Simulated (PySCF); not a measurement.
Coordinates in bohr (charge -1 multiplicity 1):
```
At    0.0000    0.0000    0.0000
I     0.0000    0.0000    5.8273
I     0.0000    0.0000   -5.8273
```

Method: B3LYP in PySCF with At def2-SVPD with ECP60, I def2-SVPD with ECP28; scalar-relativistic core potentials, no spin–orbit coupling; density-fitted integrals.

This geometry of [AtI2]- is a stationary point at this level.

Question: What is the point group?

Answer: D∞h.

Question: Is it a minimum?

Answer: Yes: all harmonic wavenumbers are real, though the softest, 46 cm⁻¹, leaves little margin.

Question: List the harmonic modes with their infrared intensities.

Answer: 
```csv
symmetry,ω (cm⁻¹),"IR (km/mol, summed over degenerate members)"
πu,46,0.7
σg+,103,0.0
σu+,120,71.5
```

Question: Give the ideal-gas entropy at 298.15 K and 1 bar by parts.

Answer: translation 185.4, rotation 88.2, vibration 68.9, spin 0.0; total 342.5 J/(mol K).

In D∞h the vibrations span πu + σg+ + σu+. The σg+ mode carries no infrared intensity, as symmetry demands. With a centre of inversion only u modes can be infrared active and only g modes Raman active.

Other isomers or separated fragments may lie lower. The lowest empty level of this anion is unbound, so it and the gap depend on the basis. With an element this heavy the missing spin–orbit coupling can shift these numbers.

Cost: the PySCF run behind this (3 atoms in its input) took 11 s on 4 threads (processor not recorded).
